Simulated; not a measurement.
A set of 12 reactions (bond dissociation), with CCSD(T)/CBS values in kJ/mol:

```tsv
reaction	ΔE
`[SiH3]O[SiH2][GaH2]` → `[GaH2]`• + `[SiH2]O[SiH3]`•	313.5
`C[O][Ga]([F])[Cl]` → Cl• + `C[O][Ga][F]`•	439.1
`B[Si](C)(O)F` → `[BH2]`• + `C[Si](O)F`•	383.0
`C[O][Ga]([F])[Cl]` → `[CH3]`• + `[O][Ga]([F])[Cl]`•	421.7
`CCB(C)N` → `CC[B]N`• + `[CH3]`•	454.6
`CC(F)(F)OCF` → `C[C](F)F`• + `[O]CF`•	429.0
`F[Si](F)(F)O[SiH3]` → `[O][Si](F)(F)F`• + `[SiH3]`•	593.6
`C[O][Ga]([F])[Cl]` → `[F][Ga][Cl]`• + `C[O]`•	401.2
`O=C=NC[SiH3]` → `[CH2][SiH3]`• + `[N]=C=O`•	382.8
`C[SiH]([SiH3])BO` → `[BH]O`• + `C[SiH][SiH3]`•	359.4
`CO[SiH2]CO` → `[CH2]O`• + `CO[SiH2]`•	353.3
`FC([SiH3])(Cl)Cl` → `F[C](Cl)Cl`• + `[SiH3]`•	350.9
```

Computed with an electronic-structure code on PBE0-D4/def2-TZVP structures; ΔE is electronic, products minus reactants. CCSD(T)/CBS is the MP2 limit (def2-TZVPP, def2-QZVPP) plus CCSD(T) − MP2 in def2-TZVPP, frozen cores. This one scheme is used for every species, atoms too. DFT in def2-TZVPP. No spin–orbit coupling; open shells (•) take unrestricted orbitals. Spin–orbit coupling would lower the free atoms: a little for Cl. For Ga outer-core shells are correlated without core-valence functions, so the limit isn't a true one: a few kJ/mol of doubt a bond, and 10 to 20 or more in all where bonds break to atoms. Scalar relativity is left out up to krypton. One conformer a species, not always the lowest.

Task: Give the mean, mean absolute and largest difference (level minus CCSD(T)/CBS, kJ/mol) for: BLYP-D4, r2SCAN-D4, B97M-V, r2SCANh-D4, PBE-QIDH, PBE, r2SCAN, PBE0, r2SCAN0, MP2/def2-SVP, MP2/def2-TZVPP, SCS-MP2/def2-TZVPP, SCS-MP2/def2-QZVPP, CCSD/CBS(def2). (Best estimate.)

Result: The calculation gave: 
```csv
level,mean,mean absolute,largest
BLYP-D4,-37.8,37.8,-66.3
r2SCAN-D4,-35.7,35.7,-51.7
B97M-V,-18.7,18.7,-40.4
r2SCANh-D4,-36.0,36.0,-50.7
PBE-QIDH,-11.2,12.4,-19.2
PBE,-31.8,31.8,-57.8
r2SCAN,-37.8,37.8,-54.2
PBE0,-29.6,29.6,-52.7
r2SCAN0,-39.1,39.1,-54.8
MP2/def2-SVP,-2.9,19.6,48.2
MP2/def2-TZVPP,9.3,14.6,46.1
SCS-MP2/def2-TZVPP,2.7,9.1,30.4
SCS-MP2/def2-QZVPP,10.3,12.4,39.6
CCSD/CBS(def2),-9.3,9.3,-14.8
```

The largest T1 diagnostic in the set is 0.026, for `[N]=C=O`• (customary mark 0.045).

CCSD(T)/CBS is a level of theory with its own doubt, and the functionals carry their triple-zeta basis error, so these figures describe this set and don't rank the functionals.

Wall times of runs on species here (3 to 15 atoms): BLYP-D4/def2-TZVPP single point (31 runs), 0.4 to 8.5 s each on 2 to 4 threads; CCSD(T)/def2-SVP single point (31 runs), 0.4 to 38 s each on 2 to 4 threads; r2SCANh-D4/def2-TZVPP single point (31 runs), 0.8 to 19 s each on 2 to 4 threads; MP2/def2-QZVPP single point (23 runs), 3.6 to 58 s each on 2 to 4 threads, plus one NVIDIA H100 GPU for one of the runs; CCSD(T)/def2-QZVPP single point (8 runs), 5.5 to 72 s each on 2 threads, plus one NVIDIA H100 GPU for 2 of the runs; PBE0-D4/def2-TZVP vibrational analysis (30 runs), 1.7 s to 4.7 min each on 2 to 4 threads. They ran on various AMD EPYC, Arm Neoverse and Intel Xeon processors (where recorded). Some hosts and some GPUs were shared, and the program was a development build.
